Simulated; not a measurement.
Reaction (ligand exchange at the Si–N bond): `B[SiH2]N=C` + `N[SiH3]` → `B[SiH2]N[SiH3]` + `C=N`

Calculated with an electronic-structure code (gas phase, PBE0-D4/def2-TZVP geometries, no zero-point term in ΔE). CCSD(T)/CBS adds triple-zeta CCSD(T) − MP2 to the extrapolated MP2 energy (def2 sets, frozen cores). This one scheme is used for every species. DFT in def2-TZVPP. HSE06 is defined as in plane-wave codes. One conformer a species, not always the lowest.

Is it downhill or uphill in electronic energy at CCSD(T)/CBS, and by how much? (Best estimate.)

Computed: Downhill: ΔE = -0.22 eV.

What do these levels give: LDA (SPW92), BLYP-D4, HSE06-D4, CAM-B3LYP-D4, ωB97X-V, PBE, r2SCAN, CAM-B3LYP, SCS-MP2/def2-TZVPP, CCSD/def2-TZVPP, MP2/def2-QZVPP, HF/CBS(def2)? (Estimate.)

The program gave: LDA (SPW92) -0.14, BLYP-D4 -0.16, HSE06-D4 -0.19, CAM-B3LYP-D4 -0.18, ωB97X-V -0.20, PBE -0.14, r2SCAN -0.17, CAM-B3LYP -0.16, SCS-MP2/def2-TZVPP -0.21, CCSD/def2-TZVPP -0.23, MP2/def2-QZVPP -0.20, HF/CBS(def2) -0.18 eV.

Largest T1 diagnostic among the species: 0.013.

The D4 term adds −0.03 eV with B3LYP and −0.02 eV with PBE0; it sums over pairs of atoms, weighted by their polarisabilities, and B3LYP, whose exchange is more repulsive, gets the larger term. Leaving LDA and LC-ωPBE aside and taking each functional with its dispersion term where it has one, the values, not all of them listed here, spread over 0.04 eV, from BHLYP-D4 to BLYP-D4. At CCSD(T), def2-SVP lies −0.06 eV from the extrapolated value and def2-TZVPP −0.01 eV.

B3LYP here is the variant with VWN-RPA as its local correlation; programs differ in this.

Wall-clock times of runs on species here (5 to 12 atoms): BLYP-D4/def2-TZVPP single point (4 runs), 0.5 to 3 s each; CAM-B3LYP-D4/def2-TZVPP single point (4 runs), 0.8 to 3.7 s each; PBE0-D4/def2-TZVP relaxation (4 runs), 4 to 44 s each; PBE0-D4/def2-TZVP vibrational analysis (4 runs), 11 s to 2.2 min each. They ran on 2 to 4 threads of various AMD EPYC and Arm Neoverse processors (where recorded). Some hosts were shared with other jobs. The program was a development build.
